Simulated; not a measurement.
Start from `BC(=C)[SiH2][SiH3]` and change one atom or group to get `BC(=C)Cl`.

PBE0-D4/def2-TZVP geometries, multiplicity 1. Each molecule was computed in one conformer, which needn't be the lowest.

```
                                        property  `BC(=C)[SiH2][SiH3]`
size of the dipole moment (B3LYP/def2-TZVPP) / D                  1.31
           LUMO energy (ωB97M-V/def2-TZVPP) / eV                 -0.32
               HOMO energy (PBE/def2-TZVPP) / eV                 -6.80
            HOMO–LUMO gap (PBE0/def2-TZVPP) / eV                  5.50
               LUMO energy (PBE/def2-TZVPP) / eV                 -3.32
             HOMO energy (B3LYP/def2-TZVPP) / eV                 -7.63
```

Problem. Give the same properties after the change, and the shifts. (An estimate is asked.)

Solution. The calculation gave: 
| property | `BC(=C)Cl` | shift |
| --- | --- | --- |
| size of the dipole moment (B3LYP/def2-TZVPP) / D | 1.72 | 0.41 |
| LUMO energy (ωB97M-V/def2-TZVPP) / eV | -0.44 | -0.12 |
| HOMO energy (PBE/def2-TZVPP) / eV | -6.76 | 0.04 |
| HOMO–LUMO gap (PBE0/def2-TZVPP) / eV | 5.40 | -0.10 |
| LUMO energy (PBE/def2-TZVPP) / eV | -3.45 | -0.13 |
| HOMO energy (B3LYP/def2-TZVPP) / eV | -7.64 | -0.01 |

With PBE0 the HOMO falls by 0.05 eV and the LUMO falls by 0.15 eV, so the gap narrows by about 0.10 eV. PBE moves the HOMO by 0.04 eV and ωB97M-V by -0.20 eV. Dipoles are sizes alone; their direction can turn.

B3LYP here is the variant with VWN-RPA as its local correlation; programs differ in this.

Wall times of runs on species here (8 to 14 atoms): PBE0-D4/def2-TZVPP single point (2 runs), 2.8 to 5.5 s each on 2 to 4 threads; B97M-V/def2-TZVPP single point, 10 s on 2 threads; wB97M-V/def2-TZVPP single point (2 runs), 11 to 21 s each on 2 to 4 threads; PBE0-D4/def2-TZVP relaxation (2 runs), 21 to 49 s each on 2 to 4 threads; PBE0-D4/def2-TZVP vibrational analysis, 99 s on 2 threads. The processor was Arm Neoverse V1. The hosts were shared, so the times are rough. The program was a development build.
